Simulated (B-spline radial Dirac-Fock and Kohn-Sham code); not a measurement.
# Hs⁵⁺: M4-N67N67 lines in intermediate coupling

System: Hs⁵⁺, [Rn] 5f14 6d3 (predicted ground configuration).

Input file task.json (cfg lists n, l and occupation; rrms is the nuclear radius in fm):

```json
{"items": [{
  "Z": 108,
  "q": 5,
  "cfg": [[1, 0, 2], [2, 0, 2], [2, 1, 6], [3, 0, 2], [3, 1, 6], [3, 2, 10], [4, 0, 2], [4, 1, 6], [4, 2, 10], [4, 3, 14], [5, 0, 2], [5, 1, 6], [5, 2, 10], [5, 3, 14], [6, 0, 2], [6, 1, 6], [6, 2, 3]],
  "A": 269,
  "rrms": 5.9666,
  "do": ["binding", "quiet", "double"]
}]}
```

Command: `python xray_run.py task.json out`

The computed values come from a radial B-spline solver: Dirac-Fock energy differences between relaxed states, corrected for Breit and QED terms. The two-hole levels come from diagonalising the Coulomb interaction among the jj configurations; intensities are independent-particle Coulomb rates. Kinetic energies are from the vacuum level. No correlation. Open outer shells are spectators and are not coupled to the holes.

```
kinetic energy (eV)  J  leading jj holes (weight)  leading LS term (weight)
             4088.6  0                N6N6 (0.98)                ¹S0 (0.58)
             4104.0  2                N6N6 (0.98)                ¹D2 (0.44)
             4110.2  4                N6N6 (1.00)                ³H4 (0.70)
             4126.2  1                N6N7 (1.00)                ³P1 (1.00)
             4128.5  6                N6N7 (0.99)                ¹I6 (0.93)
             4130.3  2                N6N7 (0.97)                ³P2 (0.57)
             4136.9  3                N6N7 (1.00)                ³F3 (1.00)
             4137.4  4                N6N7 (1.00)                ¹G4 (0.38)
             4139.8  5                N6N7 (1.00)                ³H5 (1.00)
             4146.2  0                N7N7 (0.98)                ³P0 (0.58)
             4158.1  2                N7N7 (0.99)                ¹D2 (0.53)
             4165.3  4                N7N7 (1.00)                ³F4 (0.60)
             4167.1  6                N7N7 (0.99)                ³H6 (0.93)
```

The intensity is shared as follows: 4128.5 eV 50.8 %, 4110.2 eV 20.6 %, 4139.8 eV 11.1 %, 4137.4 eV 7.4 %, 4104.0 eV 4.6 %, 4136.9 eV 2.6 %, 4088.6 eV 0.8 %, 4130.3 eV 0.8 %, 4126.2 eV 0.5 %, 4158.1 eV 0.4 %, 4165.3 eV 0.2 %, 4167.1 eV 0.1 %, 4146.2 eV 0.0 %.

The strongest line, by its leading LS label ¹I6, lies at 4128.5 eV. The mean weight of the leading component is 0.99 in jj and 0.71 in LS coupling, so jj labels describe these levels better.

Run: 46 s of CPU time on 1 thread of Intel(R) Xeon(R) 6975P-C (shared host), peak memory 0.66 GiB.
